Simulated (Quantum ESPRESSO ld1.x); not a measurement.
Q: Coulomb parameter of the 5d shell of the iridium ion Ir3+ in the model configuration [Xe] 4f14 5d4.5 6s1.5, as a second difference U = [E(n + 0.5) + E(n - 0.5) - 2 E(n)] / (0.5)^2 with all orbitals relaxed. "Bare": the charge of the atom changes with n. "Screened": the 6s shell takes up the change at fixed total charge, which measures U(5d,5d) + U(6s,6s) - 2 U(5d,6s). All-electron calculation, scalar-relativistic Kohn-Sham, LDA (Slater exchange, VWN5 correlation), spin-unpolarised, spherical densities, point nucleus. Program: ld1.x of Quantum ESPRESSO 7.5. Estimate both.

A: U(bare) = 13.446 eV, U(screened by 6s) = 1.324 eV, against the Slater integral F0(5d,5d) = 16.397 eV with frozen orbitals.

Run times: 5 timed runs behind this took 0.69 to 0.87 s of wall time each (median 0.73 s), on one thread (processor not recorded).
